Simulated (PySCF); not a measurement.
Species: cis-RuH2(CO)4, C₄H₂O₄Ru (singlet state).
SMILES: `[H][Ru]([H])(<-[C-]#[O+])(<-[C-]#[O+])(<-[C-]#[O+])<-[C-]#[O+]`

Computed with PBE0-D3(BJ)/def2-SVP geometry optimisation, gas phase, def2 core potentials past Kr (PySCF).

Masses are those of the commonest isotopes; rigid-rotor values at the optimised geometry. 

(1) Give the principal moments of inertia and the rotational constants in cm⁻¹.

(2) Classify the top.

(3) What does the inertial defect say?

(4) List the rotational levels J(Ka,Kc) to J = 4 (K).

(5) Which lines would a microwave search look for?

(6) Estimate the classical rotational partition function at 25 K, 200 K and 500 K.

## Answers

(1) Ia = 409.55, Ib = 535.00, Ic = 611.43 u·Å²; 505379 MHz·u·Å²/I gives 1234, 944.6 and 826.6 MHz, that is A = 0.04116, B = 0.03151, C = 0.02757 cm⁻¹.

(2) An asymmetric top; Ray's κ = -0.420.

(3) Not planar: Δ = Ic − Ia − Ib = -333.12 u·Å². For a rigid frame Δ = −2 Σ m c², so Σ m c² = 166.56 u·Å² lies off the ab plane: 4.52 from hydrogen and 162.04 from heavier atoms. The atom farthest from that plane is 1.68 Å away.

(4) Above 0(0,0), as E/k:
J = 1: 1(0,1) 0.085, 1(1,1) 0.099, 1(1,0) 0.105
J = 2: 2(0,2) 0.254, 2(1,2) 0.263, 2(1,1) 0.280, 2(2,1) 0.322, 2(2,0) 0.323
J = 3: 3(0,3) 0.503, 3(1,3) 0.509, 3(1,2) 0.543, 3(2,2) 0.577, 3(2,1) 0.583, 3(3,1) 0.661, 3(3,0) 0.662
J = 4: 4(0,4) 0.833, 4(1,4) 0.835, 4(1,3) 0.890, 4(2,3) 0.916, 4(2,2) 0.933, 4(3,2) 1.004, 4(3,1) 1.005, 4(4,1) 1.119, 4(4,0) 1.119
Those of J = 1 are B + C, A + C and A + B.

(5) The dipole components are |μa| = 0.00 D, |μb| = 0.00 D, |μc| = 0.81 D; the symmetry axis of this C2v structure is c, so μa and μb vanish by symmetry and there are no a-type or b-type lines. Some lines, for components of 0.1 D or more:

| type | branch | J(Ka,Kc) | MHz | lower level (cm⁻¹) |
| --- | --- | --- | --- | --- |
| c | Q | 4(2,3) ← 4(1,3) | 527 | 0.619 |
| c | Q | 3(2,2) ← 3(1,2) | 712 | 0.377 |
| c | Q | 2(2,1) ← 2(1,1) | 868 | 0.195 |
| c | Q | 4(3,2) ← 4(2,2) | 1469 | 0.649 |
| c | Q | 3(3,1) ← 3(2,1) | 1622 | 0.406 |
| c | R | 1(1,0) ← 0(0,0) | 2179 | 0.000 |
| c | R | 2(1,1) ← 1(0,1) | 4068 | 0.059 |
| c | R | 2(2,1) ← 1(1,1) | 4647 | 0.069 |
| c | R | 3(1,2) ← 2(0,2) | 6024 | 0.176 |
| c | R | 3(2,1) ← 2(1,1) | 6318 | 0.195 |
| c | R | 3(2,2) ← 2(1,2) | 6536 | 0.183 |
| c | R | 3(3,0) ← 2(2,0) | 7047 | 0.225 |
| c | R | 3(3,1) ← 2(2,1) | 7072 | 0.224 |
| c | R | 4(1,3) ← 3(0,3) | 8064 | 0.350 |
| c | R | 4(2,2) ← 3(1,2) | 8134 | 0.377 |
| c | R | 4(2,3) ← 3(1,3) | 8477 | 0.354 |
| c | R | 4(3,1) ← 3(2,1) | 8786 | 0.406 |
| c | R | 4(3,2) ← 3(2,2) | 8890 | 0.401 |
| c | R | 4(4,0) ← 3(3,0) | 9526 | 0.460 |
| c | R | 4(4,1) ← 3(3,1) | 9530 | 0.460 |

(6) Point group C2v, symmetry number σ = 2; q = (√π/σ)·√((kT/h)³/(ABC)), k/h = 20836.6 MHz/K: 10700 at 25 K, 243000 at 200 K, 960000 at 500 K.

No frequency check. These are rigid-rotor constants of the computed structure; measured ground-state constants (B0) also hold zero-point vibration.

Timing: the PBE0-D3(BJ)/def2-SVP geometry optimisation behind this (11 atoms in its input) took 3.6 min (wall time) on one thread of Arm Neoverse N1, with a peak memory of 0.59 GiB. The host was shared with other jobs.
